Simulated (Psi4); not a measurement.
The aim was a calculation of C2H4, charge +1, doublet, at a GFN2-xTB geometry (a state made from the parent by changing its charge; the spin is typed, not shown lowest) with Psi4 with B3LYP/def2-TZVP.

Psi4 was given this input:
```
memory 2 GB

molecule mol {
2 1
C 
C  1 1.307054
H  1 1.097147 2 125.036133
H  1 1.097147 3 109.927735 2 179.999999
H  2 1.097147 1 125.036132 3 -30.536123
H  2 1.097147 5 109.927735 1 180.000000
}

set {
  basis def2-tzvp
  reference uks
}

energy('b3lyp')
print_variables()
```

It wrote (shortened):

```
   => Loading Basis Set <=

    Name: DEF2-TZVP
    Role: ORBITAL
    Keyword: BASIS

         ---------------------------------------------------------
                                   SCF
               by Justin Turney, Rob Parrish, Andy Simmonett
                          and Daniel G. A. Smith
                              UKS Reference
         ---------------------------------------------------------

  ==> Geometry <==

    Molecular point group: c1
    Full point group: C1

    Geometry (in Angstrom), charge = 2, multiplicity = 1:

       Center              X                  Y                   Z               Mass
    ------------   -----------------  -----------------  -----------------  -----------------
         C            0.000000000446     0.000000000055    -0.653527000000    12.000000000000
         C            0.000000000446     0.000000000055     0.653527000000    12.000000000000
         H            0.000000000446     0.898333169135    -1.283391316293     1.007825032230
         H           -0.000000017556    -0.898333180019    -1.283391300614     1.007825032230
         H            0.456426460492     0.773742456555     1.283391300614     1.007825032230
         H           -0.456426454014    -0.773742446977     1.283391316293     1.007825032230

  Running in c1 symmetry.

  Rotational constants: A =      5.18175  B =      0.98491  C =      0.84635 [cm^-1]
  Rotational constants: A = 155344.96830  B =  29526.92882  C =  25373.05880 [MHz]
  Nuclear repulsion =   33.435352272545536

  Charge       = 2
  Multiplicity = 1
  Electrons    = 14
  Nalpha       = 7
  Nbeta        = 7

  ==> Algorithm <==

  SCF Algorithm Type is DF.
  DIIS enabled.
  MOM disabled.
  Fractional occupation disabled.
  Guess Type is SAD.
  Energy threshold   = 1.00e-06
  Density threshold  = 1.00e-06
  Integral threshold = 1.00e-12

  ==> Primary Basis <==

  Basis Set: DEF2-TZVP
    Blend: DEF2-TZVP
    Number of shells: 38
    Number of basis functions: 86
    Number of Cartesian functions: 96
    Spherical Harmonics?: true
    Max angular momentum: 3

  ==> DFT Potential <==

   => LibXC <=

    Version 7.1.2
    S. Lehtola, C. Steigemann, M. J. T. Oliveira, and M. A. L. Marques,  SoftwareX 7, 1–5 (2018) (10.1016/j.softx.2017.11.002)

   => Composite Functional: B3LYP <=

    B3LYP Hyb-GGA Exchange-Correlation Functional

    P. J. Stephens, F. J. Devlin, C. F. Chabalowski, and M. J. Frisch,  J. Phys. Chem. 98, 11623 (1994) (10.1021/j100096a001)

[...]

   @Spin Contamination Metric:  -1.154631946E-14
   @S^2 Expected:                0.000000000E+00
   @S^2 Observed:               -1.154631946E-14
   @S   Expected:                0.000000000E+00
   @S   Observed:                0.000000000E+00

    Orbital Energies [Eh]
    ---------------------

    Alpha Occupied:

[...]
       7A     -0.998233

    Alpha Virtual:

[...]
      86A     21.848926

    Beta Occupied:

[...]
       7A     -0.998233

    Beta Virtual:

[...]
      86A     21.848926

    Final Occupation by Irrep:
              A
    DOCC [     7 ]
    SOCC [     0 ]
    NA   [     7 ]
    NB   [     7 ]

  @DF-UKS Final Energy:   -77.52310617995921

   => Energetics <=

    Nuclear Repulsion Energy =             33.4353522725455363
    One-Electron Energy =                -159.8464301009827295
    Two-Electron Energy =                  58.3135319480129368
    DFT Exchange-Correlation Energy =      -9.4255602995349665
    Empirical Dispersion Energy =           0.0000000000000000
    VV10 Nonlocal Energy =                  0.0000000000000000
    Total Energy =                        -77.5231061799592140

  UHF NO Occupations:
  HONO-2 :    5  A 2.0000000
  HONO-1 :    6  A 2.0000000
  HONO-0 :    7  A 2.0000000
  LUNO+0 :    8  A 0.0000000
  LUNO+1 :    9  A 0.0000000
  LUNO+2 :   10  A 0.0000000
  LUNO+3 :   11  A 0.0000000

Computation Completed

Properties will be evaluated at   0.000000,   0.000000,   0.000000 [a0]

Properties computed using the SCF density matrix

 Multipole Moments:

 ------------------------------------------------------------------------------------
     Multipole            Electronic (a.u.)      Nuclear  (a.u.)        Total (a.u.)
 ------------------------------------------------------------------------------------

 L = 1.  Multiply by 2.5417464519 to convert [e a0] to [Debye]
 Dipole X            :          0.0000000           -0.0000000           -0.0000000
 Dipole Y            :          0.0000000           -0.0000000            0.0000000
 Dipole Z            :          0.0000000            0.0000000            0.0000000
 Magnitude           :                                                    0.0000000

 ------------------------------------------------------------------------------------

  Variable Map:
  ----------------------------------------------------------------------------
[...]
  Array Variable Map:
  ----------------------------------------------------------------------------
[...]
[...]
```

Problem. Why isn't this the intended calculation, and what should change?

Solution. Charge and multiplicity are swapped. The run ends without an error, but with the wrong result: -77.52311 Eh against -78.23687 Eh for the correct input (447.9 kcal/mol). Signs: <S^2> 0.00 in place of 0.75. Mend: 1 2.
```diff
 molecule mol {
-2 1
+1 2
 C
```
